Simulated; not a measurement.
C3H7ClOSi, SMILES O=CCC[SiH2]Cl.

Geometry optimised at PBE0-D3(BJ)/def2-SVP. The structure was generated by enumeration, and PubChem lists no compound with its InChIKey, so it may never have been made. Other conformers were not sampled.

Two levels are set side by side: PBE/def2-SVPD and CAM-B3LYP/def2-SVPD. Energy differences of separate SCF runs at the same geometry; the states with an electron removed or added have multiplicity 2 and 2. Differences are taken from unrounded values.

| quantity | CAM-B3LYP |
|---|---|
| vertical ionisation energy (eV) | 10.49 |
| vertical singlet–triplet gap (eV) | 3.93 |

### Question
What does PBE give, and how far is it from CAM-B3LYP? (The exact figures need the calculation; the answer reports its results.)

### Answer

| quantity | PBE | PBE minus CAM-B3LYP |
|---|---|---|
| vertical ionisation energy (eV) | 9.51 | -0.97 |
| vertical singlet–triplet gap (eV) | 3.86 | -0.07 |
